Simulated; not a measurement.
Program: an electronic-structure code.

Input file:

```yaml
crystal:
  periodic: [false, false, false]
  atoms:
    - { symbol: B, position_ang: [-0.016313, -0.418238, -0.645311] }
    - { symbol: F, position_ang: [1.119988, 0.115845, -0.08397] }
    - { symbol: O, position_ang: [-0.626234, 0.222456, -1.675464] }
    - { symbol: O, position_ang: [-0.516906, -1.591324, -0.181895] }
    - { symbol: H, position_ang: [0.550704, 1.089791, 1.533762] }
    - { symbol: Cl, position_ang: [-0.339049, 1.475894, 2.402736] }
    - { symbol: H, position_ang: [-0.16602, 1.043836, -1.919562] }
    - { symbol: H, position_ang: [-0.006169, -1.938161, 0.569705] }
basis:
  gaussian: { orbitals: def2-SVP }
hamiltonian:
  xc: pbe
neb:
  order_check: false
  images: 7
  f_tol: 0.03
  max_iterations: 8
  spring: -5.0
  final_atoms:
    - { symbol: B, position_ang: [-0.5359812, -0.26785996, -0.29650057] }
    - { symbol: F, position_ang: [2.06881827, 0.57062638, 0.52060257] }
    - { symbol: O, position_ang: [-0.52234588, 0.27620167, -1.53417056] }
    - { symbol: O, position_ang: [-0.39472645, -1.60333877, -0.13465211] }
    - { symbol: H, position_ang: [1.32053907, 0.86810211, 1.01194013] }
    - { symbol: Cl, position_ang: [-0.86790046, 0.79498778, 1.16489227] }
    - { symbol: H, position_ang: [-0.63427426, 1.24151238, -1.52823032] }
    - { symbol: H, position_ang: [-0.43412809, -1.88013258, 0.79611959] }
  initial_path:
    images:
      - { positions_ang: [[-0.016313, -0.418238, -0.645311], [1.119988, 0.115845, -0.08397], [-0.626234, 0.222456, -1.675464], [-0.516906, -1.591324, -0.181895], [0.550704, 1.089791, 1.533762], [-0.339049, 1.475894, 2.402736], [-0.16602, 1.043836, -1.919562], [-0.006169, -1.938161, 0.569705]] }
      - { positions_ang: [[-0.06395938, -0.37147045, -0.55899598], [1.18444317, 0.13827304, -0.04251193], [-0.61739315, 0.25817414, -1.61017013], [-0.49271908, -1.57034962, -0.14459703], [0.65634212, 1.02255727, 1.40754], [-0.43432418, 1.34933599, 2.16241558], [-0.19747506, 1.09610006, -1.83976313], [-0.03491344, -1.92252144, 0.62608363]] }
      - { positions_ang: [[-0.11160575, -0.32470289, -0.47268096], [1.24889834, 0.16070108, -0.00105386], [-0.6085523, 0.29389227, -1.54487627], [-0.46853216, -1.54937524, -0.10729905], [0.76198023, 0.95532355, 1.28131799], [-0.52959936, 1.22277799, 1.92209516], [-0.22893012, 1.14836412, -1.75996427], [-0.06365789, -1.90688187, 0.68246226]] }
      - { positions_ang: [[-0.15925213, -0.27793534, -0.38636594], [1.31335351, 0.18312911, 0.0404042], [-0.59971145, 0.32961041, -1.4795824], [-0.44434524, -1.52840086, -0.07000108], [0.86761835, 0.88808982, 1.15509599], [-0.62487454, 1.09621998, 1.68177474], [-0.26038517, 1.20062818, -1.6801654], [-0.09240233, -1.89124231, 0.73884089]] }
      - { positions_ang: [[-0.2068985, -0.23116779, -0.30005092], [1.37780868, 0.20555715, 0.08186227], [-0.5908706, 0.36532855, -1.41428853], [-0.42015832, -1.50742648, -0.03270311], [0.97325647, 0.8208561, 1.02887398], [-0.72014973, 0.96966198, 1.44145432], [-0.29184023, 1.25289224, -1.60036653], [-0.12114677, -1.87560275, 0.79521952]] }
      - { positions_ang: [[-0.28916918, -0.24034083, -0.29916333], [1.55056108, 0.29682446, 0.19154735], [-0.57373942, 0.34304683, -1.44425904], [-0.41380035, -1.53140455, -0.05819036], [1.06007712, 0.8326676, 1.02464052], [-0.75708741, 0.92599343, 1.37231381], [-0.37744874, 1.25004727, -1.58233248], [-0.1993921, -1.87673521, 0.79544454]] }
      - { positions_ang: [[-0.37143985, -0.24951388, -0.29827574], [1.72331347, 0.38809176, 0.30123242], [-0.55660824, 0.32076511, -1.47422955], [-0.40744238, -1.55538262, -0.08367761], [1.14689777, 0.8444791, 1.02040706], [-0.79402509, 0.88232488, 1.30317329], [-0.46305725, 1.24720231, -1.56429843], [-0.27763743, -1.87786767, 0.79566955]] }
      - { positions_ang: [[-0.45371053, -0.25868692, -0.29738816], [1.89606587, 0.47935907, 0.41091749], [-0.53947706, 0.29848339, -1.50420005], [-0.40108441, -1.5793607, -0.10916486], [1.23371842, 0.8562906, 1.0161736], [-0.83096278, 0.83865633, 1.23403278], [-0.54866575, 1.24435734, -1.54626437], [-0.35588276, -1.87900013, 0.79589457]] }
      - { positions_ang: [[-0.5359812, -0.26785996, -0.29650057], [2.06881827, 0.57062638, 0.52060257], [-0.52234588, 0.27620167, -1.53417056], [-0.39472645, -1.60333877, -0.13465211], [1.32053907, 0.86810211, 1.01194013], [-0.86790046, 0.79498778, 1.16489227], [-0.63427426, 1.24151238, -1.52823032], [-0.43412809, -1.88013258, 0.79611959]] }
```

Launched with:

```bash
$ dft run input.yaml --threads 2 --pin off --max-ram 3072MiB --backend cpu --events-out ev --progress --plain --runs-dir out
```

Question: What happens when this is run?

Answer: The input was rejected before any iteration.

```
Error: invalid value for `neb.spring`: must be finite and > 0; got -5 eV/Å²
```

The PBE/def2-SVP path search behind this (8 atoms in its input) lasted 0.04 s of wall time on 2 threads of Arm Neoverse N1. The host was shared, and the program was a development build.
